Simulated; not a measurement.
Isolated molecules relaxed with PBE0-D4/def2-TZVP; ΔE leaves out vibrations. CCSD(T)/CBS is the MP2 limit (def2-TZVPP, def2-QZVPP) plus CCSD(T) − MP2 in def2-TZVPP, frozen cores. DFT in def2-TZVPP. B3LYP here is the variant with VWN-RPA as its local correlation; programs differ in this. Each species was taken in one conformer, which may not be the lowest.

`C[Si]N([SiH3])[SiH3]` → `[SiH3]C1[SiH2]N[SiH2]1`  (isomerisation)

```json
{"level": "PBE-D4", "ΔE (kJ/mol)": "-68.8", "difference from CCSD(T)/CBS": "1.9"}
{"level": "r2SCAN-D4", "ΔE (kJ/mol)": "-82.4", "difference from CCSD(T)/CBS": "-11.7"}
{"level": "PBE0-D4", "ΔE (kJ/mol)": "-81.7", "difference from CCSD(T)/CBS": "-11.0"}
{"level": "ωB97X-V", "ΔE (kJ/mol)": "-80.7", "difference from CCSD(T)/CBS": "-10.0"}
{"level": "B2PLYP", "ΔE (kJ/mol)": "-64.1", "difference from CCSD(T)/CBS": "6.6"}
{"level": "PBE", "ΔE (kJ/mol)": "-70.0", "difference from CCSD(T)/CBS": "0.7"}
{"level": "r2SCAN", "ΔE (kJ/mol)": "-82.7", "difference from CCSD(T)/CBS": "-12.0"}
{"level": "B3LYP", "ΔE (kJ/mol)": "-57.3", "difference from CCSD(T)/CBS": "13.4"}
{"level": "SCS-MP2/def2-TZVPP", "ΔE (kJ/mol)": "-71.6", "difference from CCSD(T)/CBS": "-0.9"}
{"level": "CCSD/def2-TZVPP", "ΔE (kJ/mol)": "-64.8", "difference from CCSD(T)/CBS": "5.9"}
{"level": "CCSD(T)/def2-TZVPP", "ΔE (kJ/mol)": "-64.1", "difference from CCSD(T)/CBS": "6.6"}
{"level": "HF/def2-QZVPP", "ΔE (kJ/mol)": "-67.2", "difference from CCSD(T)/CBS": "3.5"}
{"level": "SCS-MP2/def2-QZVPP", "ΔE (kJ/mol)": "-75.9", "difference from CCSD(T)/CBS": "-5.2"}
{"level": "HF/CBS(def2)", "ΔE (kJ/mol)": "-67.2", "difference from CCSD(T)/CBS": "3.5"}
{"level": "MP2/CBS(def2)", "ΔE (kJ/mol)": "-85.9", "difference from CCSD(T)/CBS": "-15.2"}
{"level": "CCSD/CBS(def2)", "ΔE (kJ/mol)": "-71.4", "difference from CCSD(T)/CBS": "-0.7"}
{"level": "CCSD(T)/CBS", "ΔE (kJ/mol)": "-70.7", "difference from CCSD(T)/CBS": "0"}
```

Largest T1 diagnostic among the species: 0.013.

From PBE to PBE0 (25 % exact exchange), in def2-TZVPP and without D4, ΔE moves by −12.8 kJ/mol.

CCSD(T)/CBS has its own doubt, a few kJ/mol and more with outer-core shells, so smaller differences from it don't rank the levels.

Wall times of runs on species here (14 atoms): PBE-D4/def2-TZVPP single point (2 runs), 2.6 to 4.4 s each; PBE0-D4/def2-TZVPP single point (2 runs), 3.4 to 6 s each; wB97X-V/def2-TZVPP single point (2 runs), 8 to 15 s each; MP2/def2-QZVPP single point (2 runs), 37 to 47 s each; PBE0-D4/def2-TZVP vibrational analysis, 3.2 min; CCSD(T)/def2-TZVPP single point (2 runs), 6.9 to 16 min each. They ran on 4 threads of Arm Neoverse V1 or Intel Xeon Platinum 8488C. The hosts were shared, and the program was a development build.
